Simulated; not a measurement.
## Energy profile

The step: C₂H₅ClSi (C=C[SiH2]Cl) + H → C₂H₆ClSi ([CH2][CH2][SiH2][Cl]); bonds formed: H1–C4 (atoms numbered as in the saddle structure below).

H1  (-1.020, -1.354, 1.218)
Si2  (1.233, -0.470, 0.002)
Cl3  (0.930, -1.482, -1.762)
C4  (-0.289, 0.510, 0.421)
C5  (-1.217, 0.872, -0.471)
H6  (1.565, -1.451, 1.061)
H7  (2.394, 0.432, -0.203)
H8  (-0.357, 0.913, 1.432)
H9  (-1.190, 0.514, -1.495)
H10  (-2.049, 1.516, -0.203)
(Å)

Electronic energies by CCSD(T) at an estimated basis limit (MP2 extrapolated from triple and quadruple zeta, plus CCSD(T) − MP2 in triple zeta), on PBE0-D4/def2-TZVP structures; C2H6ClSi, doublet; no counterpoise correction; spin–orbit coupling, which lowers free halogen atoms and radicals such as OH and SH, is left out. Program: an electronic-structure code. Basis: def2-TZVPP and def2-QZVPP. Cores are frozen in the correlated methods; orbitals are unrestricted. Extrapolation: Hartree–Fock as exp(−7.88 √X), correlation as X^−2.97.

Question: Give the profile in eV, counted from the separated reactants. (Judge from chemistry; the value comes from the calculation.)

Answer: The calculation gives:
```
                                                                                                                point      eV
separated: H (H1; doublet) + C2H5ClSi (linked as [CH2][CH][SiH2][Cl]; Si2, Cl3, C4, C5, H6, H7, H8, H9, H10; singlet)   0.000
                                                                                                      start structure  -0.015
                                                                                                               saddle   0.106
                                                                                                        end structure  -1.757
```

No T1 diagnostic of these runs exceeds 0.028. ⟨S²⟩ of the unrestricted Hartree–Fock references: 0.75 to 0.92 (a pure state has 0.75). The unrestricted reference is spin-contaminated, which hurts MP2 most.

For scale, one of the runs: CCSD(T)/def2-TZVPP, 230 basis functions, launched by `dft run in.yaml --threads 8 --pin off --events-out ev --progress --plain --max-ram 19148MiB`. Time: 3.6 min of wall clock on 8 CPU threads of an Intel Xeon; the host was shared. Peak host memory: 10 GiB.
